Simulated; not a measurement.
Reaction (ligand exchange at the Sn–O bond): `C[O][Sn]([NH2])([F])[F]` + H–F → `[NH2][Sn]([F])([F])[F]` + CH₃OH

Gas-phase electronic energies from the program, PBE0-D4/def2-TZVP geometries. CCSD(T)/CBS is the MP2 limit (def2-TZVPP, def2-QZVPP) plus CCSD(T) − MP2 in def2-TZVPP, frozen cores. This one scheme is used for every species. DFT in def2-TZVPP. Elements past krypton have def2 core potentials. For Sn outer-core shells are correlated without core-valence functions, which leaves a few kJ/mol of doubt a bond. Each species was taken in one conformer, which may not be the lowest.

| level | ΔE (kcal/mol) |
| --- | --- |
| ωB97X-V | -6.6 |
| PBE-QIDH | -5.4 |

(1) What does CCSD(T)/CBS give? (Best estimate.)

Largest T1 diagnostic among the species: 0.014.

## Answers

(1) Computed: -4.3 kcal/mol. The listed levels differ from it by -2.3, -1.1 kcal/mol.

Leaving LDA and LC-ωPBE aside and taking each functional with its dispersion term where it has one, the values, not all of them listed here, spread over 2.6 kcal/mol, from B97M-V to PBE-QIDH. LDA lies +2.1 kcal/mol from PBE without D4. At CCSD(T), def2-SVP lies −1.7 kcal/mol from the extrapolated value and def2-TZVPP +0.0 kcal/mol.

CCSD(T)/CBS has its own doubt, a few kJ/mol and more with outer-core shells, so smaller differences from it don't rank the levels.

Wall-clock times of runs on species here (2 to 11 atoms): PBE0-D4/def2-TZVPP single point (4 runs), 0.15 to 5.5 s each on 2 to 4 threads; PBE0-D4/def2-TZVP vibrational analysis (4 runs), 1.2 to 98 s each on 2 to 4 threads, plus one NVIDIA H100 GPU for one of the runs. The processor was Arm Neoverse V2 (where recorded). Some hosts and some GPUs were shared with other jobs. The program was a development build.
